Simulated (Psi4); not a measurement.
The Psi4 input:
```
memory 2 GB

molecule {
-1 1
C    -0.20279747    0.76033189   -0.01087792
O    -0.06501536   -0.72802358    0.00864442
H     0.87204730   -0.97615677    0.01814578
H     0.42634008    1.13030271    0.88017106
H     0.43852035    1.10805134   -0.90220468
}

set {
  basis 6-31g
}

energy('pbe')
print_variables()
```

Task: What does this run give for the total energy, number of basis functions, nuclear repulsion energy?

Result: 
The total energy is -114.819639 Ha and the number of basis functions is 24. The nuclear repulsion energy is 33.1917 Eh.

A gas-phase anion may not be bound at this level; its values then depend on the basis.
